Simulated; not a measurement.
Results of a calculation; reference values are marked as such.
Exchange energies: the exact (Fock) value of the Kohn-Sham orbitals and density-functional approximations, in hartree. Species: Lu2+ [Xe] 4f14 6s1; Sr+ [Kr] 5s1; Tb4+ [Xe] 4f7; Au [Xe] 4f14 5d10 6s1. Level of theory: non-relativistic Kohn-Sham, exchange-only PBE, spin-polarised, spherical densities, point nucleus (a radial shooting solver on a logarithmic mesh with Libxc functionals). Every spin shell is full or empty, so the densities are truly spherical. Functionals are evaluated on that one density, not self-consistently.

exact: Lu2+ -282.073; Sr+ -101.742; Tb4+ -241.346; Au -338.002
LDA: Lu2+ -271.31; Sr+ -96.215; Tb4+ -231.19; Au -325.23
B88: Lu2+ -282.91; Sr+ -101.80; Tb4+ -241.66; Au -338.37
revPBE: Lu2+ -282.00; Sr+ -101.49; Tb4+ -240.89; Au -337.27
PW91: Lu2+ -282.85; Sr+ -101.75; Tb4+ -241.60; Au -338.30
PW86: Lu2+ -281.78; Sr+ -101.74; Tb4+ -240.82; Au -336.85
OPTX: Lu2+ -287.64; Sr+ -102.67; Tb4+ -245.37; Au -344.50
WC: Lu2+ -280.85; Sr+ -100.77; Tb4+ -239.78; Au -336.03
SOGGA: Lu2+ -277.34; Sr+ -99.192; Tb4+ -236.66; Au -332.02
EV93: Lu2+ -281.39; Sr+ -101.66; Tb4+ -240.51; Au -336.41
TPSS: Lu2+ -281.57; Sr+ -101.60; Tb4+ -240.64; Au -336.70
revTPSS: Lu2+ -280.11; Sr+ -100.89; Tb4+ -239.31; Au -335.09
r2SCAN: Lu2+ -282.09; Sr+ -101.70; Tb4+ -241.13; Au -337.51
Tao-Mo: Lu2+ -280.33; Sr+ -101.03; Tb4+ -239.52; Au -335.31
TASK: Lu2+ -277.02; Sr+ -99.286; Tb4+ -236.58; Au -331.89
MVS: Lu2+ -282.68; Sr+ -101.77; Tb4+ -241.63; Au -338.34

Timing: 4 timed runs behind this took 0.27 to 0.42 s of wall time each, on one thread (processor not recorded).
